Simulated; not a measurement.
Program: an electronic-structure code.

Input file:

```yaml
crystal:
  periodic: [false, false, false]
  atoms:
    - { symbol: Ge, position_ang: [-0.174404, 0.261992, -0.032713] }
    - { symbol: H, position_ang: [0.343631, 0.614797, 1.347542] }
    - { symbol: F, position_ang: [1.059318, 0.331184, -1.243997] }
    - { symbol: F, position_ang: [-1.342528, 1.419223, -0.583928] }
    - { symbol: O, position_ang: [-0.945325, -1.32225, -0.079974] }
    - { symbol: H, position_ang: [-1.447301, -1.478258, -0.893512] }
    - { symbol: S, position_ang: [1.805005, -2.573827, 1.623034] }
    - { symbol: H, position_ang: [0.671844, -2.708299, 0.894143] }
    - { symbol: H, position_ang: [1.114661, -2.538961, 2.786503] }
basis:
  gaussian: { orbitals: def2-SVP }
hamiltonian:
  xc: b3lyp
neb:
  order_check: false
  images: 0
  f_tol: 0.2
  max_iterations: 8
  final_atoms:
    - { symbol: Ge, position_ang: [0.14909836, -0.65473749, -0.53589056] }
    - { symbol: H, position_ang: [0.42557896, -0.2617755, 3.76201102] }
    - { symbol: F, position_ang: [0.77087348, 0.13642536, -1.94224919] }
    - { symbol: F, position_ang: [-0.0050455, 0.55728327, 0.68594731] }
    - { symbol: O, position_ang: [-1.50975712, -1.16149963, -0.81127129] }
    - { symbol: H, position_ang: [-1.58941635, -1.83645831, -1.50088942] }
    - { symbol: S, position_ang: [1.6127683, -2.21318156, 0.00330981] }
    - { symbol: H, position_ang: [0.89918971, -2.57180472, 1.09872719] }
    - { symbol: H, position_ang: [0.33161117, 0.01134957, 3.05740312] }
  initial_path:
    images:
      - { positions_ang: [[-0.174404, 0.261992, -0.032713], [0.343631, 0.614797, 1.347542], [1.059318, 0.331184, -1.243997], [-1.342528, 1.419223, -0.583928], [-0.945325, -1.32225, -0.079974], [-1.447301, -1.478258, -0.893512], [1.805005, -2.573827, 1.623034], [0.671844, -2.708299, 0.894143], [1.114661, -2.538961, 2.786503]] }
      - { positions_ang: [[-0.14089499, 0.19872174, -0.01616691], [0.27922907, 0.45074068, 1.49280509], [1.17022731, 0.26057456, -1.09030745], [-1.22845575, 1.40978855, -0.5465699], [-0.93177641, -1.34975004, -0.19472713], [-1.40717051, -1.59003623, -0.6079616], [1.69606189, -2.43322447, 1.39026683], [0.65248187, -2.82458878, 0.81942552], [0.9951985, -2.11662501, 2.57033355]] }
      - { positions_ang: [[-0.10738597, 0.13545149, 0.00037917], [0.21482714, 0.28668436, 1.63806818], [1.28113662, 0.18996512, -0.93661789], [-1.11438349, 1.40035409, -0.50921181], [-0.91822781, -1.37725007, -0.30948025], [-1.36704001, -1.70181445, -0.32241119], [1.58711879, -2.29262195, 1.15749965], [0.63311974, -2.94087856, 0.74470803], [0.875736, -1.69428903, 2.35416411]] }
      - { positions_ang: [[-0.07387696, 0.07218123, 0.01692526], [0.15042521, 0.12262804, 1.78333127], [1.39204593, 0.11935568, -0.78292834], [-1.00031124, 1.39091964, -0.47185371], [-0.90467922, -1.40475011, -0.42423338], [-1.32690952, -1.81359268, -0.03686079], [1.47817568, -2.15201942, 0.92473248], [0.61375762, -3.05716834, 0.66999055], [0.7562735, -1.27195304, 2.13799466]] }
      - { positions_ang: [[-0.04036794, 0.00891098, 0.03347135], [0.08602328, -0.04142828, 1.92859436], [1.50295524, 0.04874624, -0.62923879], [-0.88623899, 1.38148519, -0.43449562], [-0.89113063, -1.43225015, -0.53898651], [-1.28677902, -1.9253709, 0.24868962], [1.36923257, -2.01141689, 0.69196531], [0.59439549, -3.17345813, 0.59527307], [0.636811, -0.84961705, 1.92182521]] }
      - { positions_ang: [[0.00699864, -0.15700114, -0.10886913], [0.1709122, -0.09651509, 2.38694852], [1.3199348, 0.07066602, -0.95749139], [-0.66594062, 1.17543471, -0.15438488], [-1.04578725, -1.36456252, -0.6070577], [-1.36243835, -1.90314276, -0.18870514], [1.43011651, -2.06185806, 0.51980143], [0.67059404, -3.02304477, 0.7211366], [0.56051104, -0.6343754, 2.20571969]] }
      - { positions_ang: [[0.05436521, -0.32291325, -0.25120961], [0.25580112, -0.15160189, 2.84530269], [1.13691436, 0.0925858, -1.28574399], [-0.44564225, 0.96938423, 0.12572585], [-1.20044387, -1.29687489, -0.6751289], [-1.43809768, -1.88091461, -0.6260999], [1.49100044, -2.11229922, 0.34763756], [0.7467926, -2.87263142, 0.84700013], [0.48421108, -0.41913374, 2.48961417]] }
      - { positions_ang: [[0.10173179, -0.48882537, -0.39355008], [0.34069004, -0.2066887, 3.30365686], [0.95389392, 0.11450558, -1.61399659], [-0.22534387, 0.76333375, 0.40583658], [-1.3551005, -1.22918726, -0.74320009], [-1.51375702, -1.85868646, -1.06349466], [1.55188437, -2.16274039, 0.17547368], [0.82299116, -2.72221807, 0.97286366], [0.40791112, -0.20389208, 2.77350864]] }
      - { positions_ang: [[0.14909836, -0.65473749, -0.53589056], [0.42557896, -0.2617755, 3.76201102], [0.77087348, 0.13642536, -1.94224919], [-0.0050455, 0.55728327, 0.68594731], [-1.50975712, -1.16149963, -0.81127129], [-1.58941635, -1.83645831, -1.50088942], [1.6127683, -2.21318156, 0.00330981], [0.89918971, -2.57180472, 1.09872719], [0.33161117, 0.01134957, 3.05740312]] }
```

Command:

```bash
$ dft run input.yaml --threads 4 --pin off --max-ram 5120MiB --backend cpu --events-out ev --progress --plain --runs-dir out
```

Does this input run?

The input was rejected before any iteration.

```
Error: 2 input errors — fix all and re-run
  1. invalid value for `neb.images`: must be ≥ 1; got 0
  2. invalid value for `neb.initial_path`: its number of entries is 9 where neb.images is 0 — a listed band holds both endpoints and every movable image in path order, neb.images + 2 = 2 entries, and is never re-spaced: set neb.images to 7, or list 2 entries
```

The B3LYP/def2-SVP path search behind this (9 atoms in its input) lasted 0.02 s of wall time on 4 threads of Arm Neoverse V2. The host was shared with other jobs. The program was a development build.
